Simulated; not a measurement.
Reactions of CH₈BNO₂Si, SMILES `COB(N)O[SiH3]`.

Computed with an electronic-structure code on PBE0-D4/def2-TZVP structures; ΔE is electronic, products minus reactants. CCSD(T)/CBS adds triple-zeta CCSD(T) − MP2 to the extrapolated MP2 energy (def2 sets, frozen cores). Functionals use def2-TZVPP. Elements past krypton have def2 core potentials. For Br, Ge, Sn outer-core shells are correlated without core-valence functions, which leaves a few kJ/mol of doubt a bond. Scalar relativity is left out up to krypton. Each species was taken in one conformer, which may not be the lowest.

```tsv
reaction	PBE0-D4 (eV)	ωB97X-V (eV)	HF/CBS(def2) (eV)	CCSD(T)/CBS(def2) (eV)
`COB(N)O[SiH3]` + `C[O][ZnH]` → `COB(N)OC` + `[SiH3][O][ZnH]`	-0.32	-0.34	-0.38	-0.35
`COB(N)O[SiH3]` + HBr → `COB(N)Br` + `O[SiH3]`	0.33	0.37	0.53	0.35
`COB(N)O[SiH3]` + `CB(C)N` → `CB(N)[SiH3]` + `COB(N)OC`	1.97	2.04	2.30	2.13
`COB(N)O[SiH3]` + `BN(C)C=C` → `BN([SiH3])C=C` + `COB(N)OC`	0.93	0.93	1.02	0.96
`COB(N)O[SiH3]` + `CCC` → `CB(N)O[SiH3]` + `CCOC`	1.35	1.35	1.49	1.40
`COB(N)O[SiH3]` + `[OH][SnH3]` → `C[O][SnH3]` + `NB(O)O[SiH3]`	0.05	0.05	0.05	0.04
`COB(N)O[SiH3]` + `[OH][GeH]([F])[F]` → `[F][GeH]([F])[O][SiH3]` + `COB(N)O`	-0.07	-0.08	-0.12	-0.09
```

Largest T1 diagnostic: 0.017, for `C[O][ZnH]`.

Wall times of runs on species here: PBE0-D4/def2-TZVP vibrational analysis (17 runs), 3.5 s to 5.2 min each. They ran on 2 to 8 threads of various AMD EPYC, Arm Neoverse and Intel Xeon processors (where recorded), plus one NVIDIA H100 GPU for one of the runs. Some shared hosts and GPUs; development build.
